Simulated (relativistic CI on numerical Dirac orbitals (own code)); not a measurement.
# Sensitivity of the levels of Md⁶³⁺ to α and to the nuclear radius

Computed by Dirac-Coulomb-Breit CI, orbitals from a KLI potential per configuration, derivatives by finite differences, unscaled Slater integrals, QED left out (own radial code, finite nucleus).

Configuration list (outside the closed core [Ar] 3d10): 4s2.4p6.4d2, 4s2.4p6.4d.4f, 4s2.4p5.4d3, 4s.4p6.4d2.4f, 4s2.4p6.4f.5s, 4s2.4p6.4f2, 4s.4p6.4f3, 4p6.4d4, 4p5.4d5. Double excitations out of closed p, d and f shells are left out; levels of such configurations are missing from the list, as are those of other unlisted configurations, and high levels can miss mixing partners.

With x = (α/α₀)² − 1 an excitation energy changes as ω = ω₀ + qx; K = 2q/ω₀ is the relative enhancement. Terms are leading LS components, so labels can repeat. The field-shift factor is F = δν/δ⟨r²⟩ for the transition from the lowest level.

Lowest level 4s2.4p6.4d2 3F_2.

| Level | ω₀ (cm⁻¹) | q (cm⁻¹) | F (GHz/fm²) |
| --- | --- | --- | --- |
| 4s2.4p6.4d2 3P_0 | 113706 | 9287 | 2.5 |
| 4s2.4p6.4d2 3F_3 | 758202 | 809600 | 106 |
| 4s2.4p6.4d2 3P_2 | 808304 | 809700 | 108 |
| 4s2.4p6.4d2 3P_1 | 828940 | 813200 | 109 |
| 4s2.4p6.4d2 1G_4 | 831345 | 810300 | 108 |
| 4s2.4p6.4d2 3F_4 | 1557021 | 1.618e+06 | 213 |
| 4s2.4p6.4d2 1D_2 | 1597386 | 1.622e+06 | 215 |
| 4s2.4p6.4d2 1S_0 | 1707690 | 1.622e+06 | 215 |
| 4s2.4p5.4d3 3D°_2 | 2115261 | 189800 | 121 |
| 4s2.4p5.4d3 5D°_1 | 2152499 | 205100 | 128 |
| 4s2.4p5.4d3 3P°_0 | 2161496 | 188700 | 129 |
| 4s2.4p5.4d3 3F°_3 | 2176714 | 187500 | 119 |
| 4s2.4p5.4d3 5F°_3 | 2814891 | 992100 | 223 |
| 4s2.4p5.4d3 5S°_2 | 2848702 | 994500 | 224 |
| 4s2.4p5.4d3 5G°_4 | 2851380 | 992900 | 222 |
| 4s2.4p5.4d3 5D°_2 | 2881852 | 1.003e+06 | 232 |
| 4s2.4p5.4d3 5D°_1 | 2885614 | 994800 | 230 |
| 4s2.4p5.4d3 3G°_5 | 2898390 | 991800 | 221 |
| 4s2.4p5.4d3 5D°_0 | 2900193 | 994700 | 230 |
| 4s2.4p5.4d3 3F°_4 | 2903232 | 989600 | 231 |
| 4s2.4p5.4d3 3G°_3 | 2903498 | 995000 | 230 |
| 4s2.4p5.4d3 3H°_6 | 2903873 | 984000 | 218 |
| 4s2.4p5.4d3 3G°_4 | 2946157 | 991300 | 228 |

At this charge energies of transitions that change n are usually good to better than 1 %, and those within a shell (Δn = 0) to a few per cent.

(1) Which transition from the lowest level has the largest |K|?

Results:

(1) 4s2.4p6.4d2 3F_3 at 758202 cm⁻¹, K = 2.14.
